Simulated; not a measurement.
Values are calculated unless marked as measured or tabulated.
Kinetic energies: the exact non-interacting value of the Kohn-Sham orbitals and orbital-free approximations, as 100 (|E| - |E exact|)/|E exact|, negative where the magnitude is too small. Species: Pd [Kr] 4d10; Cl2+ [Ne] 3s2 3p3; Og [Rn] 5f14 6d10 7s2 7p6; C3+ [He] 2s1; Rb [Kr] 5s1. Level of theory: non-relativistic Kohn-Sham, LDA (Slater exchange, Perdew-Wang correlation), spin-polarised, spherical densities, point nucleus (a radial shooting solver on a logarithmic mesh with Libxc functionals). Every spin shell is full or empty, so the densities are truly spherical. Functionals are evaluated on that one density, not self-consistently.

functional            Pd     Cl2+       Og      C3+       Rb
exact (hartree)  4932.23  456.472  46306.8  34.2659  2933.95
Thomas-Fermi       -5.43    -7.18    -4.08    -9.96    -5.82
von Weizsacker    -57.34   -40.27   -68.96    -5.56   -54.14
TF + vW           +37.23   +52.55   +26.96   +84.48   +40.05
TF + vW/5          +3.10    +4.76    +2.13    +8.93    +3.35
LC94               +0.06    +0.15    +0.03    +0.34    +0.04
revAPBEK           +0.31    +0.63    +0.15    +1.12    +0.32
Perdew 92          -0.68    -0.53    -0.62    +0.55    -0.71
Thakkar            -0.55    -0.08    -0.89    +0.55    -0.49
Pearson            -0.95    -1.51    -0.74    -3.96    -1.05
PG1               +15.55   +24.23   +10.67   +48.47   +16.97
DePristo-Kress     -0.09    +0.06    -0.22    -0.12    -0.08
Ernzerhof          -0.40    +0.06    -0.46    +3.32    -0.39

Time and hardware: 5 timed runs behind this took 0.13 to 0.58 s of wall time each (median 0.31 s), on one thread (processor not recorded).
